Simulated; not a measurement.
Task: Species: Pu XLV. Configuration: [Kr] 4d10 4f4 (the NIST ground configuration). Calculated with a radial shooting solver on a logarithmic mesh with Libxc functionals: scalar-relativistic Kohn-Sham, PBE, spin-unpolarised, spherical densities, point nucleus. Some entries of the table are withheld. Estimate them.

orbital  occ.  eigenvalue (hartree)  <r^2> (bohr^2)  <1/r> (bohr^-1)
1s          2                   (1)       0.0002455            128.1
2s          2             -917.6990        0.003659            30.17
2p          6             -768.0923             (2)            24.83
3s          2             -284.2914             (3)            11.15
3p          6             -242.8604         0.02505            9.660
3d         10             -208.6703             (4)            8.934
4s          2             -118.5383         0.09843            5.120
4p          6             -104.1187          0.1117            4.545
4d         10             -90.72639          0.1146            4.189
4f          4             -77.89483             (5)            3.919

Result: 
(1) 1s eigenvalue (hartree): -4568.379
(2) 2p <r^2> (bohr^2): 0.003316
(3) 3s <r^2> (bohr^2): 0.02323
(4) 3d <r^2> (bohr^2): 0.02081
(5) 4f <r^2> (bohr^2): 0.09878

Timing: the run behind this needed 0.16 s of wall time on one thread (processor not recorded).
